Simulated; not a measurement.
Consider the formal exchange of groups at the Si–B bond: `CB(N)[SiH2]O` + `C[SiH](O)F` → `O[SiH2]C[SiH](O)F` + `CBN`.

Calculated with an electronic-structure code (gas phase, PBE0-D4/def2-TZVP geometries, no zero-point term in ΔE). CBS: MP2 limit from def2 TZ/QZ plus the TZ coupled-cluster correction, frozen cores. DFT in def2-TZVPP. Each species was taken in one conformer, which may not be the lowest.

| level | ΔE (kcal/mol) |
| --- | --- |
| r2SCAN-D4 | -12.3 |
| B2PLYP | -12.3 |
| HF/CBS(def2) | -12.9 |
| MP2/CBS(def2) | -14.0 |

(1) What does CCSD(T)/CBS give? (Estimate.)

Largest T1 diagnostic among the species: 0.012.

Results:

(1) The program gave: -12.7 kcal/mol. The listed levels differ from it by 0.4, 0.4, -0.2, -1.3 kcal/mol.

From PBE to PBE0 (25 % exact exchange), in def2-TZVPP and without D4, ΔE moves by −1.3 kcal/mol. The D4 term adds −1.2 kcal/mol with B3LYP and −0.6 kcal/mol with PBE0; it sums over pairs of atoms, weighted by their polarisabilities, and B3LYP, whose exchange is more repulsive, gets the larger term.

B3LYP here is the variant with VWN-RPA as its local correlation; programs differ in this.

CCSD(T)/CBS has its own doubt, a few kJ/mol and more with outer-core shells, so smaller differences from it don't rank the levels.

Wall times of runs on species here: PBE0-D4/def2-TZVP vibrational analysis (2 runs), 65 s to 1.8 min each. They ran on 2 threads (processor not recorded). Development build of the program.
